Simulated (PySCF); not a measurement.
One of the candidates below gave these computed data.

All candidates are C4H10O2Si2.

| technique | computed result |
| --- | --- |
| Rotational structure | rotational constants A, B, C: 1.746, 0.638, 0.495 GHz [GFN2-xTB] |
| NMR, other nuclei | isotropic shieldings of nuclei other than C and H, by class: 277 (1 O), 291 (1 O), 406 (1 Si), 449 (1 Si) ppm [GIAO PBE0/pcSseg-1] |
| Dipole | 2.07 D [PBE0/pcSseg-1] |
| 1H NMR | chemical shifts (computed TMS as zero) by class: 4.59 (1 H), 4.22 (3 H), 4.07 (1 H), 3.98 (1 H), 2.05 (1 H), 1.32 (3 H) ppm [GIAO PBE0/pcSseg-1] |
| 13C NMR | chemical shifts (computed TMS as zero) by class: 121.5 (1 C), 106.2 (1 C), 59.9 (1 C), 20.4 (1 C) ppm [GIAO PBE0/pcSseg-1] |

Gas-phase values; electronic properties from PySCF, density fitting. Levels stand in brackets. Geometry: GFN2-xTB, one conformer, isolated molecule. GFN2-xTB frequencies show an imaginary mode (23i cm⁻¹), so this geometry is no minimum at that level. NMR classes are plain means over equivalent atoms (diastereotopic ones count apart unless rotation or inversion swaps them), as if these changed places fast.

Question: Which candidate is it?
A. `CC[C@@H]1[SiH2]O[SiH2]C1=O`
B. `C=C[Si@](O)(C=O)[SiH2]C`
C. `CCO[Si@@H](O)C#C[SiH3]`
D. `C#CC[SiH2]O[SiH2]OC`

Answer: C. It is `CCO[Si@@H](O)C#C[SiH3]`. Numbering: `[CH3:1][CH2:2][O:3][Si@@H:4]([OH:5])[C:6]#[C:7][SiH3:8]`. Its formula, C4H10O2Si2, gives 2 degrees of unsaturation: 0 rings and 2 π bonds in the structure found. 4 carbons fall into 4 classes; from least to most shielded: alkyne carbon [C6] (121.5 ppm), alkyne carbon [C7] (106.2 ppm), sp3 carbon bound to oxygen [C2] (59.9 ppm), methyl carbon [C1] (20.4 ppm). Hydrogen classes from least to most shielded: 1 H on an oxygen-bound silicon, Si4 (4.59 ppm), 3 H on an SiH3 silicon, Si8 (4.22 ppm), 1 H on an sp3 carbon bound to oxygen, C2 (4.07 ppm), 1 H on an sp3 carbon bound to oxygen, C2 (3.98 ppm), 1 H on a silanol oxygen, O5 (2.05 ppm), 3 H on a methyl carbon, C1 (1.32 ppm, a mean of values up to 0.5 ppm apart in this geometry). The other shieldings belong to: 277 ppm, silyl ether oxygen [O3]; 291 ppm, silanol oxygen [O5]; 406 ppm, oxygen-bound silicon [Si4]; 449 ppm, SiH3 silicon [Si8]. The optimised geometry has point group C1 and is an asymmetric top.

The others, at the same levels:
- `C=C[Si@](O)(C=O)[SiH2]C` fails: its computed 13C shifts are 252.3 (1 C), 144.8 (1 C), 140.0 (1 C), -11.9 (1 C) ppm, 1H shifts are 12.31 (1 H), 6.66 (1 H), 6.42 (1 H), 6.40 (1 H), 3.95 (1 H), 3.86 (1 H), 2.20 (1 H), 0.32 (3 H) ppm and rotational constant A is 1.572 GHz (against 1.746 GHz).
- `C#CC[SiH2]O[SiH2]OC` fails: its computed 13C shifts are 85.4 (1 C), 74.2 (1 C), 50.5 (1 C), 8.0 (1 C) ppm, 1H shifts are 5.15 (2 H), 5.01 (2 H), 3.88 (3 H), 1.84 (2 H), 1.30 (1 H) ppm and rotational constant A is 2.011 GHz (against 1.746 GHz).
- `CC[C@@H]1[SiH2]O[SiH2]C1=O` fails: its computed 13C shifts are 249.1 (1 C), 57.0 (1 C), 21.2 (1 C), 16.9 (1 C) ppm, 1H shifts are 5.70 (1 H), 5.23 (1 H), 5.05 (1 H), 4.70 (1 H), 2.19 (1 H), 2.17 (1 H), 1.26 (1 H), 0.90 (3 H) ppm and rotational constant A is 2.173 GHz (against 1.746 GHz).

Each candidate is one conformer, not necessarily the lowest. Dipoles, sizes and rotational constants follow the conformer. The torsions of the flexible species, by atom-mapped SMILES:
- `[CH3:1][CH2:2][O:3][Si@@H:4]([OH:5])[C:6]#[C:7][SiH3:8]`: C1–C2–O3–Si4 161°, C2–O3–Si4–O5 -176°, H–O5–Si4–O3 34°
- `[CH2:1]=[CH:2][Si@:3]([OH:4])([CH:5]=[O:6])[SiH2:7][CH3:8]`: C1–C2–Si3–O4 -14°, C2–Si3–C5–O6 121°, C2–Si3–Si7–C8 -59°, H–O4–Si3–C2 -97°
- `[CH:1]#[C:2][CH2:3][SiH2:4][O:5][SiH2:6][O:7][CH3:8]`: C2–C3–Si4–O5 60°, C3–Si4–O5–Si6 22°, Si4–O5–Si6–O7 50°, O5–Si6–O7–C8 177°

The conformers of `CC[C@@H]1[SiH2]O[SiH2]C1=O` aren't listed.

Cost: 4 timed runs behind this (PBE0/pcSseg-1 NMR shielding; inputs of 18 atoms) took 36 to 67 s of wall time each, on one thread of various Arm Neoverse processors. The hosts were shared, so the times are rough.
